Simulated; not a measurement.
Initial-state core-level shifts of neutral uranium when its valence configuration changes from [Rn] 5f3 6d1 7s2. Calculated with a radial shooting solver on a logarithmic mesh with Libxc functionals: scalar-relativistic Kohn-Sham, r2SCAN, spin-polarised, spherical densities, finite nucleus; open shells are filled with parallel spins first (spin-orbit coupling, left out, can overturn this in heavy ions); meta-GGA in the generalised Kohn-Sham scheme; Fermi nuclear charge, rms radius 5.8571 fm. Shifts are changes of the shell-averaged eigenvalues in eV (positive: less bound); the change of the density at the nucleus, which sets a Mossbauer isomer shift, is in e/bohr^3, on a base of 6.763e+06.

| valence | 3s | 4p | 4f | 5p | density at nucleus |
|---|---|---|---|---|---|
| 5f3 6d1 7s1 7p1 | -1.116 | -1.116 | -1.117 | -1.115 | -127.2 |
| 5f3 6d2 7s1 | +1.184 | +1.186 | +1.183 | +1.201 | -134.2 |
| 5f4 7s2 | +4.338 | +4.308 | +4.333 | +4.158 | -108.6 |
| 5f2 6d2 7s1 7p1 | -6.068 | -6.010 | -6.041 | -5.759 | -15.0 |
| 5f2 6d2 7s2 | -4.939 | -4.880 | -4.911 | -4.632 | +121.9 |
| 5f2.5 6d2 7s1.5 | -1.767 | -1.741 | -1.757 | -1.627 | -19.6 |
| 5f4 6d1 7s1 | +5.013 | +4.988 | +5.010 | +4.868 | -221.3 |
| 5f1.5 6d2 7s1 7p1.5 | -10.073 | -9.970 | -10.018 | -9.548 | +55.2 |

Cost: 9 timed runs behind this needed 0.37 to 0.61 s of wall time each (median 0.39 s), on one thread of Arm Neoverse N1. The hosts were shared with other jobs.
